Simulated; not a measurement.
Relaxation path of boron monoxide dimer (intended: SMILES O=BB=O) (positions of O1 and B3 exchanged). Calculation: PBE/def2-TZVP, restricted.

SMILES: O=BB=O
```xyz
4

O      0.8021     0.0238     0.1085
B     -0.8019    -0.0222    -0.1086
B     -1.9792    -0.0592    -0.2658
O      1.9789     0.0576     0.2660
```
Charge 0, spin multiplicity 1.

Energy above the end point at the optimiser's evaluations (trial steps that it rejected included):

(evaluation, kcal/mol): (1, 155.71); (2, 50.10); (3, 15.86); (4, 1.14); (5, 0.27); (6, 0.17); (7, 0.13); (8, 0.06); (9, 0.43); (10, 0.00); (11, 0.00); (12, 0.00)

Distances along the way (Å):

```tsv
evaluation	B3–O4	O1–O4
1	4.00	1.19
3	4.03	1.30
5	4.27	1.30
7	4.26	1.30
9	4.16	1.30
12	4.21	1.30
```

Outcome: it keeps the bonding that the shown geometry already has, which is not the intended one; minimum (Cs). Another start of this set ends 231.1 kcal/mol lower at this level (the intended structure, SMILES O=BB=O; D∞h).
